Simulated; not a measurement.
Consider the ligand exchange at the Si–C bond: `C[SiH2]C(F)Cl` + H–F → `C[SiH2]F` + `FCCl`.

Calculated with an electronic-structure code (gas phase, PBE0-D4/def2-TZVP geometries, no zero-point term in ΔE). CCSD(T)/CBS adds triple-zeta CCSD(T) − MP2 to the extrapolated MP2 energy (def2 sets, frozen cores). This one scheme is used for every species. DFT in def2-TZVPP. B3LYP here is the variant with VWN-RPA as its local correlation; programs differ in this. One conformer a species, not always the lowest.

Task: Is it downhill or uphill in electronic energy at CCSD(T)/CBS, and by how much? (An estimate is asked.)

Result: the program gave: Downhill: ΔE = -149.1 kJ/mol.

Task: What do these levels give: PBE-D4, r2SCAN-D4, B2PLYP, r2SCAN, B3LYP, HF/def2-TZVPP, MP2/def2-TZVPP, SCS-MP2/def2-TZVPP, HF/def2-QZVPP, SCS-MP2/def2-QZVPP, HF/CBS(def2), MP2/CBS(def2)? (An estimate is asked.)

Result: the program gave: PBE-D4 -138.3, r2SCAN-D4 -153.4, B2PLYP -161.5, r2SCAN -155.5, B3LYP -165.0, HF/def2-TZVPP -185.5, MP2/def2-TZVPP -151.4, SCS-MP2/def2-TZVPP -158.5, HF/def2-QZVPP -187.8, SCS-MP2/def2-QZVPP -158.2, HF/CBS(def2) -188.1, MP2/CBS(def2) -149.4 kJ/mol.

Largest T1 diagnostic among the species: 0.011.

The D4 term adds +12.2 kJ/mol with B3LYP and +6.8 kJ/mol with PBE0; it sums over pairs of atoms, weighted by their polarisabilities, and B3LYP, whose exchange is more repulsive, gets the larger term. From PBE to PBE0 (25 % exact exchange), in def2-TZVPP and without D4, ΔE moves by −4.9 kJ/mol. In def2-TZVPP, CCSD(T) changes the Hartree–Fock value by +34.4 kJ/mol (the triples alone add +5.2 kJ/mol) and MP2 changes it by +34.1 kJ/mol.

Wall-clock times of runs on species here (2 to 11 atoms): PBE-D4/def2-TZVPP single point (4 runs), 0.2 to 2.1 s each; MP2/def2-QZVPP single point (2 runs), 11 to 18 s each. They ran on 2 to 4 threads of AMD EPYC 7R13 or Arm Neoverse V2 (where recorded). Some hosts were shared with other jobs. The program was a development build.
